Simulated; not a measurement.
Program: an electronic-structure code.

Input:

```yaml
crystal:
  periodic: [false, false, false]
  atoms:
    - { symbol: Li, position_ang: [-0.4535, 0.394753, -1.79629] }
    - { symbol: C, position_ang: [0.1923, 1.393448, -0.111915] }
    - { symbol: C, position_ang: [-0.025074, 0.009356, 0.141849] }
    - { symbol: B, position_ang: [1.182228, -0.828745, 0.659006] }
    - { symbol: C, position_ang: [-1.211658, -0.690803, -0.217033] }
    - { symbol: H, position_ang: [1.141125, 1.867063, 0.176617] }
    - { symbol: H, position_ang: [-0.668126, 2.087091, -0.237579] }
    - { symbol: H, position_ang: [2.249179, -0.292003, 0.906767] }
    - { symbol: H, position_ang: [1.072109, -2.030928, 0.835297] }
    - { symbol: H, position_ang: [-1.307299, -1.764579, -0.003421] }
    - { symbol: H, position_ang: [-2.171273, -0.144654, -0.353287] }
basis:
  gaussian: { orbitals: def2-SVP }
hamiltonian:
  xc: pbe
  dispersion: d4
neb:
  order_check: false
  images: 0
  f_tol: 0.05
  max_iterations: 8
  initial_path: idpp
  final_atoms:
    - { symbol: Li, position_ang: [-0.45462232, 0.39582001, -1.79599654] }
    - { symbol: C, position_ang: [0.19251471, 1.39299477, -0.11174707] }
    - { symbol: C, position_ang: [-0.02499518, 0.00880768, 0.14182979] }
    - { symbol: B, position_ang: [1.18253739, -0.8291909, 0.65908098] }
    - { symbol: C, position_ang: [-1.21146362, -0.6909916, -0.21779416] }
    - { symbol: H, position_ang: [1.14136321, 1.86657176, 0.17657039] }
    - { symbol: H, position_ang: [-0.66799927, 2.08693383, -0.23621497] }
    - { symbol: H, position_ang: [2.24965119, -0.29174977, 0.90414768] }
    - { symbol: H, position_ang: [1.07192987, -2.03035811, 0.83936202] }
    - { symbol: H, position_ang: [-2.17067019, -0.14412136, -0.35455866] }
    - { symbol: H, position_ang: [-1.3082348, -1.76471732, -0.00466846] }
```

Run as:

```bash
$ dft run input.yaml --threads 2 --pin off --max-ram 3072MiB --backend cpu --events-out ev --progress --plain --runs-dir out
```

Problem. What happens when this is run?

Solution. The input was rejected before any iteration.

```
Error: invalid value for `neb.images`: must be ≥ 1; got 0
```

Timing: the PBE-D4/def2-SVP path search behind this (11 atoms in its input) lasted 0.03 s of wall time on 2 threads of Arm Neoverse V1. The host was shared, so the time is rough. The program was a development build.
